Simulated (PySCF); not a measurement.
# Radial density of Bk⁶³⁺ (berkelium, charge +63)

M06-2X, [Ar] 3d10 4s2 4p4, high-spin 3P determinant. Computed with PySCF 2.14 in an even-tempered Gaussian basis (18 s from 9.8 bohr⁻², ratio 2.5; 14 p from 13 bohr⁻², ratio 2.5; 8 d from 23 bohr⁻², ratio 2.5; 4 f from 63 bohr⁻², ratio 2.7; 4 g from 95 bohr⁻², ratio 2.7), with the spin-free X2C one-electron Hamiltonian (Gaussian nucleus).

| r (bohr) | 4πr²ρ (e/bohr) | 4πr²(ρα − ρβ) |
| --- | --- | --- |
| 0.0109 | 136.3 | 0.7081 |
| 0.0183 | 126.8 | 1.7804 |
| 0.0308 | 179.6 | 2.1341 |
| 0.0517 | 165.1 | 0.0652 |
| 0.0870 | 151.1 | 3.2453 |
| 0.146 | 128.9 | 0.5252 |
| 0.246 | 41.87 | 8.6222 |
| 0.414 | 8.638 | 3.1984 |
| 0.697 | 0.02363 | 0.0069 |

Densities and radii are taken from the X2C orbitals without a picture-change correction, which distorts them close to the nucleus.

Spin-orbit coupling is strong in this species (close to jj coupling), so the high-spin LS determinant is a model state, not a physical level.

The PySCF run behind this needed 5.2 s on 2 threads of Arm Neoverse V2. The host was shared, so the time is rough. Work shared with other runs, such as the integrals, isn't counted.
